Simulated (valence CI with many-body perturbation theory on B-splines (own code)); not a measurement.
**Md⁵¹⁺: calculated level list**

Computed by valence CI with perturbative core correlation (CI+MBPT): four valence electrons over a frozen Dirac-Fock core [Kr] 4d10, radial functions for each j: 7 s, 7 p, 7 d, 7 f, 4 g, 2 h, with the one-electron correlation potential Σ1 (screened to all orders), the two-electron term Σ2, the three-electron term Σ3, Breit, model QED; selected single and double excitations, second order for the rest, scaled by the run's own slope (own B-spline code, finite nucleus).

No measured spectrum was set against this ion. As an estimate, large intervals hold to a few tenths of a per cent, small ones and those within an open d or f shell to about a per cent. The list stops below the first excitations out of the core.

Levels 91 to 107 of 107, with energies above the lowest level, (4f5/2^4) J=4. "Leading %" is the weight of the configuration and term that name the level; weights of strongly mixed levels are sums over their largest components and can fall short. In the jj column 3d3/2^4 stands for four electrons in 3d with j = 3/2. Lifetimes count E1, E2, E3, M1 and M2 decay at the calculated energies, and are blank where another channel may lead or the interval is too uncertain; long ones can be off by a factor of two.

```csv
No.,Configuration,Term,J,E (cm⁻¹),Leading %,Lifetime,Second component,Leading jj
91,4f⁴,³G,5,760030,45,,26 % 4f⁴ ³H,4f5/2 4f7/2^3 (91 %)
92,4f⁴,³P,0,773250,70,,30 % 4f⁴ ¹S,4f5/2 4f7/2^3 (54 %)
93,4f⁴,³K,8,787130,48,2.51 μs,20 % 4f⁴ ⁵I,4f7/2^4 (96 %)
94,4f⁴,¹G,4,818450,63,,22 % 4f⁴ ³F,4f5/2 4f7/2^3 (66 %)
95,4f⁴,³F,3,829930,68,,16 % 4f⁴ ³D,4f5/2 4f7/2^3 (99 %)
96,4f⁴,¹H,5,830780,39,3.26 μs,24 % 4f⁴ ³G,4f7/2^4 (55 %)
97,4f⁴,¹I,6,834900,65,3.69 μs,21 % 4f⁴ ³H,4f5/2 4f7/2^3 (95 %)
98,4f⁴,¹D,2,839600,33,2.54 μs,21 % 4f⁴ ³D,4f7/2^4 (91 %)
99,4f⁴,³P,1,861320,85,3.62 μs,13 % 4f⁴ ³D,4f5/2 4f7/2^3 (98 %)
100,4f⁴,³H,5,868140,51,3.44 μs,30 % 4f⁴ ¹H,4f5/2 4f7/2^3 (62 %)
101,4f⁴,¹D,2,887700,56,3.75 μs,27 % 4f⁴ ³P,4f5/2 4f7/2^3 (48 %)
102,4f⁴,¹S,0,893760,74,,22 % 4f⁴ ³P,4f5/2^2 4f7/2^2 (46 %)
103,4f⁴,³H,6,914560,52,2.05 μs,18 % 4f⁴ ¹I,4f7/2^4 (90 %)
104,4f⁴,³F,4,921440,43,2.06 μs,24 % 4f⁴ ¹G,4f7/2^4 (91 %)
105,4f⁴,¹G,4,940610,36,2.35 μs,26 % 4f⁴ ³G,4f7/2^4 (75 %)
106,4f⁴,¹D,2,1009500,49,2.13 μs,21 % 4f⁴ ³D,4f7/2^4 (69 %)
107,4f⁴,¹S,0,1127500,57,1.53 μs,41 % 4f⁴ ³P,4f7/2^4 (76 %)
```

Timing: the calculation behind this took 2.2 min of wall time on one thread of Intel Xeon at 2.3 GHz. The host was shared with other jobs, which can slow a run.
